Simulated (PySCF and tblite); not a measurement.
Results of a calculation; reference values are marked as such.
C₆H₆O₃, numbered as in [CH3:1][O:2][C:3](=[O:4])[c:5]1[cH:6][cH:7][cH:8][o:9]1.

Geometries GFN2-xTB; weights from CAM-B3LYP-D3(BJ)/pcSseg-1 (IEF-PCM, chloroform) energies and GFN2-xTB thermal corrections, with symmetry numbers and mirror pairs. Conformers within 3 kcal/mol (GFN2-xTB free energy) were kept, 10 at most. Couplings: B3LYP/6-31G* with pcJ-1 on H (gas phase; spin-dipole term only for pairs with B, N, F, Si or P). Couplings are for ¹H. H–H couplings come out 0.1 to 0.9 Hz lower than with pcJ-1 on all atoms. (PySCF 2.14, tblite 0.8.)

Torsions listed: C1–O2–C3–O4, O2–C3–C5–O9.

```tsv
conformer	shape	weight %
1	0°, 0°	54.6
2	0°, 180°	45.4
```

Question: Give the couplings in each conformer and the averages at 298.15 K (pairs that fast motion interchanges averaged).

Answer: 
```json
{"coupling": "²J(H1,H1)", "pairs": "3", "1": "-11.6", "2": "-11.6", "average (Hz)": "-11.6"}
{"coupling": "³J(H6,H7)", "pairs": "1", "1": "4.1", "2": "4.0", "average (Hz)": "4.1"}
{"coupling": "³J(H7,H8)", "pairs": "1", "1": "1.8", "2": "1.8", "average (Hz)": "1.8"}
```

The minima are those of GFN2-xTB; planar forms about aryl–S or allylic bonds may be saddles in DFT.


Conformer gaps in pcSseg-1 on xTB geometries can be 2 kcal/mol off for S=O, P=O and other polar bonds.

Time and hardware: the run behind this (15 atoms in its input) took 3.6 min on one thread of Arm Neoverse N1. The host was shared with other jobs, which can slow a run.
